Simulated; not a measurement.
Br2+, 33 electrons, occupied as [Ar] 3d9.5 4s2 4p3 4d0.5 (fractional occupations, a model configuration).

Method: scalar-relativistic Kohn-Sham, PBE, spin-polarised, spherical densities, point nucleus; open shells are filled with parallel spins first; computed with a radial shooting solver on a logarithmic mesh with Libxc functionals.

Energy parts (eV):
| part | energy |
|---|---|
| total | -70850.527 |
| kinetic | 72388.170 |
| electron-nucleus | -169832.015 |
| Hartree | 29071.604 |
| exchange-correlation | -2478.286 |

Orbitals (lengths in bohr, moments of r in powers of bohr; <r^-3> diverges for s and p1/2):
orbital,occ.,eigenvalue (eV),<r^-3>,<r^2>,<r^4>
1s up,1,-13352.55,-,0.002461,0.00001561
1s down,1,-13352.30,-,0.002461,0.00001561
2s up,1,-1768.106,-,0.04236,0.003102
2s down,1,-1767.426,-,0.04234,0.003099
2p up,3,-1563.539,1356,0.03350,0.002250
2p down,3,-1562.899,1356,0.03349,0.002248
3s up,1,-271.1010,-,0.3465,0.1902
3s down,1,-269.9679,-,0.3464,0.1898
3p up,3,-206.4100,199.5,0.3677,0.2281
3p down,3,-205.2398,199.2,0.3673,0.2269
3d up,5,-99.5286,23.89,0.4151,0.3678
3d down,4.5,-98.2281,23.94,0.4117,0.3579
4s up,1,-46.0361,-,2.725,11.31
4s down,1,-42.3726,-,2.729,11.53
4p up,3,-31.8339,20.62,3.619,20.68
4p down,0,-28.1488,20.60,3.735,22.54
4d up,0.5,-13.5258,1.275,8.341,119.9

The highest occupied level is 4d up at -13.526 eV. The configuration is held as typed, so some empty levels lie below it. Spin moment in Bohr magnetons: 4.

The run behind this took 0.2 s of wall time on one thread (processor not recorded).
